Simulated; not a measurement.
```yaml
crystal:
  periodic: [false, false, false]
  atoms:
    - {symbol: Nb, position_ang: [0.091320, -1.008658, 1.409965]}
    - {symbol: N, position_ang: [1.508693, 0.342300, 2.072867]}
    - {symbol: N, position_ang: [-0.872440, -2.425195, 0.251474]}
    - {symbol: N, position_ang: [1.076158, -2.499405, 2.390735]}
    - {symbol: N, position_ang: [-1.306877, -0.799594, 2.908641]}
    - {symbol: N, position_ang: [-1.149346, 0.652433, 0.516688]}
    - {symbol: Nb, position_ang: [-0.096088, 1.013334, -1.410565]}
    - {symbol: N, position_ang: [-1.081192, 2.503806, -2.390775]}
    - {symbol: N, position_ang: [1.299131, 0.808609, -2.911890]}
    - {symbol: N, position_ang: [-1.508575, -0.342128, -2.070189]}
    - {symbol: N, position_ang: [0.870891, 2.423137, -0.249246]}
    - {symbol: N, position_ang: [1.144815, -0.646245, -0.520064]}
    - {symbol: H, position_ang: [2.096651, 0.916475, 1.464962]}
    - {symbol: H, position_ang: [1.786866, 0.503275, 3.042224]}
    - {symbol: H, position_ang: [-0.816091, -2.486007, -0.767217]}
    - {symbol: H, position_ang: [-1.429624, -3.209590, 0.593841]}
    - {symbol: H, position_ang: [0.878933, -3.497006, 2.306603]}
    - {symbol: H, position_ang: [1.854376, -2.371014, 3.038827]}
    - {symbol: H, position_ang: [-1.314132, -1.356579, 3.760731]}
    - {symbol: H, position_ang: [-2.083738, -0.142404, 2.926458]}
    - {symbol: H, position_ang: [-2.122809, 0.376619, 0.366034]}
    - {symbol: H, position_ang: [-1.160068, 1.490147, 1.103581]}
    - {symbol: H, position_ang: [-0.883664, 3.501325, -2.307199]}
    - {symbol: H, position_ang: [-1.858603, 2.374760, -3.039726]}
    - {symbol: H, position_ang: [2.076504, 0.151949, -2.931091]}
    - {symbol: H, position_ang: [1.305181, 1.366565, -3.763422]}
    - {symbol: H, position_ang: [-2.085554, -0.926518, -1.461503]}
    - {symbol: H, position_ang: [-1.767854, -0.524550, -3.040717]}
    - {symbol: H, position_ang: [0.819208, 2.477270, 0.770170]}
    - {symbol: H, position_ang: [1.453389, 3.190233, -0.587955]}
    - {symbol: H, position_ang: [2.118470, -0.371833, -0.367392]}
    - {symbol: H, position_ang: [1.156064, -1.485491, -1.104860]}
basis:
  gaussian: {orbitals: def2-TZVP, initial_orbitals: start.molden}
total_charge: -1
magnetization: {spin_polarized: true, initial_magnetization: 1}
hamiltonian: {xc: pbe0, dispersion: d4}
scf: {omitted_lower_state_checks: [starts]}
output: {orbitals: {seedname: orbitals}}
```

The file start.molden holds the orbitals of an earlier run on this structure, at another level or in another basis.

```sh
$ dft run in.yaml --threads 4 --pin off --events-out ev --progress --plain --max-ram 6963MiB
```

**Question.** Does this run fit into the memory that it is given?

**Answer.** No. It has 510 basis functions, and the program plans for 9 GiB where 7 GiB are given.

Timing: the PBE0-D4/def2-TZVP single point behind this (32 atoms in its input) lasted 11 s of wall time on 4 threads of Intel Xeon Platinum 8488C. The host was shared with other jobs. The program was a development build.
